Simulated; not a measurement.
`C[Si](O)(F)Cl` + `C=[CH][AlH][Cl]` → `C=C[Si](C)(O)F` + `[Cl][AlH][Cl]`  (redistribution)

Calculated with an electronic-structure code (gas phase, PBE0-D4/def2-TZVP geometries, no zero-point term in ΔE). CCSD(T)/CBS is the MP2 limit (def2-TZVPP, def2-QZVPP) plus CCSD(T) − MP2 in def2-TZVPP, frozen cores. This one scheme is used for every species. DFT in def2-TZVPP. Each species was taken in one conformer, which may not be the lowest.

| level | ΔE (eV) |
| --- | --- |
| PBE-D4 | -0.46 |
| ωB97X-V | -0.48 |
| ωB97M-V | -0.47 |
| B2PLYP | -0.49 |
| r2SCAN | -0.48 |
| SCS-MP2/def2-TZVPP | -0.50 |
| CCSD/def2-TZVPP | -0.51 |
| MP2/def2-QZVPP | -0.49 |

(1) What does CCSD(T)/CBS give? (Best estimate.)

Largest T1 diagnostic among the species: 0.011.

Results:

(1) The program gave: -0.50 eV. The listed levels differ from it by 0.04, 0.02, 0.03, 0.01, 0.02, 0.00, -0.01, 0.01 eV.

CCSD(T)/CBS has its own doubt, a few kJ/mol and more with outer-core shells, so smaller differences from it don't rank the levels.

Wall-clock times of runs on species here: PBE0-D4/def2-TZVP vibrational analysis (3 runs), 11 s to 2.1 min each. They ran on 2 to 4 threads of Arm Neoverse V2 (where recorded). Some shared hosts; development build.
